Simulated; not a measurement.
`C[Si](F)(S)Br` + `BO` → `BO[Si](C)(F)S` + HBr  (ligand exchange at the Si–Br bond)

Computed with an electronic-structure code on PBE0-D4/def2-TZVP structures; ΔE is electronic, products minus reactants. CCSD(T)/CBS is the MP2 limit (def2-TZVPP, def2-QZVPP) plus CCSD(T) − MP2 in def2-TZVPP, frozen cores. This one scheme is used for every species. DFT in def2-TZVPP. B3LYP here is the variant with VWN-RPA as its local correlation; programs differ in this. For Br outer-core shells are correlated without core-valence functions, which leaves a few kJ/mol of doubt a bond. Scalar relativity is left out up to krypton. Each species was taken in one conformer, which may not be the lowest.

| species | B3LYP-D4 energy (Eh) |
| --- | --- |
| `C[Si](F)(S)Br` | -3402.53227 |
| `BO` | -101.96334 |
| `BO[Si](C)(F)S` | -929.70758 |
| HBr | -2574.79010 |

Work out ΔE.

ΔE = (-929.70758) + (-2574.79010) − (-3402.53227) − (-101.96334) = -0.00207 Eh = -1.3 kcal/mol. CCSD(T)/CBS gives -0.5 kcal/mol.

Largest T1 diagnostic among the species: 0.014.

From PBE to PBE0 (25 % exact exchange), in def2-TZVPP and without D4, ΔE moves by −1.0 kcal/mol. In def2-TZVPP, CCSD(T) changes the Hartree–Fock value by +2.2 kcal/mol (the triples alone add +0.6 kcal/mol) and MP2 changes it by +3.9 kcal/mol.

Wall times of runs on species here (2 to 12 atoms): PBE0-D4/def2-TZVPP single point (4 runs), 0.5 to 4 s each on 2 to 4 threads, plus one NVIDIA H100 GPU for one of the runs; CCSD(T)/def2-QZVPP single point (2 runs), 6.5 to 37 s each on 2 threads. They ran on AMD EPYC 7R13 or Arm Neoverse V2 (where recorded). Some hosts and some GPUs were shared, and the program was a development build.
